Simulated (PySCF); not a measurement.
# NMR parameters of (Me2In-mu-NCS)2

(Me2In-mu-NCS)2, C6H12In2N2S2, point group C1.

Geometry:
```
atom   x (Å)   y (Å)   z (Å)
 In1  -1.522   0.855   0.288
  C2  -1.822   0.835   2.410
  C3  -2.336   1.454  -1.601
  N4  -0.751  -1.270  -0.133
  C5  -1.366  -2.298  -0.285
  S6  -2.172  -3.641  -0.483
 In7   1.504  -0.860  -0.245
  C8   1.947  -0.910  -2.340
  C9   2.200  -1.397   1.708
 N10   0.724   1.280   0.068
 C11   1.329   2.324   0.029
 S12   2.123   3.688  -0.024
 H13  -2.422  -0.044   2.686
 H14  -0.840   0.768   2.899
 H15  -2.337   1.743   2.753
 H16  -3.038   0.686  -1.959
 H17  -2.861   2.416  -1.529
 H18  -1.509   1.545  -2.320
 H19   2.641  -0.094  -2.589
 H20   1.011  -0.767  -2.898
 H21   2.399  -1.868  -2.631
 H22   2.675  -2.388   1.707
 H23   2.928  -0.651   2.057
 H24   1.340  -1.408   2.392
```

GIAO calculations in PySCF on the PBE0-D3(BJ)/def2-SVP structure: isolated species, scalar relativity only through the core potential, equivalent atoms averaged; basis pcSseg-1 (def2-TZVP on In).

(1) Give the isotropic shieldings (ppm) with B3LYP, PBE0.

(2) And the chemical shifts, against references computed in the same way?

(3) Which part of the shielding of S6/S12 depends on the functional?

Answers

(1) 
| atoms | environment | B3LYP | PBE0 |
| --- | --- | --- | --- |
| S6/S12 | sulfur bonded to C | 706 | 716 |
| N4/N10 | nitrogen bonded to C, 2 In | 100.9 | 106.4 |
| C5/C11 | carbon bonded to N, S | 11.1 | 16.4 |
| C2/C3/C8/C9 | carbon bonded to In, 3 H | 183.8 | 189.8 |
| H13/H14/H15/H16/H17/H18/H19/H20/H21/H22/H23/H24 | hydrogen on a carbon bonded to In | 31.05 | 30.97 |
| HOMO–LUMO gap (eV) | – | 5.48 | 5.90 |

(2) 
| atoms | nucleus, reference | B3LYP | PBE0 |
| --- | --- | --- | --- |
| S6/S12 | ³³S, CS2 | -221 | -221 |
| N4/N10 | ¹⁵N, NH3 | 162.6 | 159.2 |
| C5/C11 | ¹³C, TMS | 168.1 | 168.0 |
| C2/C3/C8/C9 | ¹³C, TMS | -4.6 | -5.3 |
| H13/H14/H15/H16/H17/H18/H19/H20/H21/H22/H23/H24 | ¹H, TMS | 0.34 | 0.30 |

(3) Diamagnetic: B3LYP 1059, PBE0 1058 ppm; paramagnetic: B3LYP -353, PBE0 -342 ppm. The diamagnetic part, set mainly by inner electrons, hardly moves; the paramagnetic part goes with low-lying magnetically allowed excitations and carries the spread.

In is described by an effective core potential, so it has no shielding of its own here; spin–orbit effects on the atoms bonded to it, which can be large, are absent, and the values of these neighbours are rough. Experimental scales use liquid or dissolved standards, which lie at an offset from isolated NH3 (liquid NH3: subtract about 20 ppm). Unscaled 15N shifts of sp2 nitrogen often come out too high even then, by a few to some tens of ppm.

Wall times with 24 atoms in the input: B3LYP/pcSseg-1 In:def2-TZVP NMR shielding, 48 s; PBE0/pcSseg-1 In:def2-TZVP NMR shielding, 60 s. They ran on 2 threads of AMD EPYC 9R45. This isn't a like-for-like benchmark. The hosts were shared with other jobs, which can slow a run.
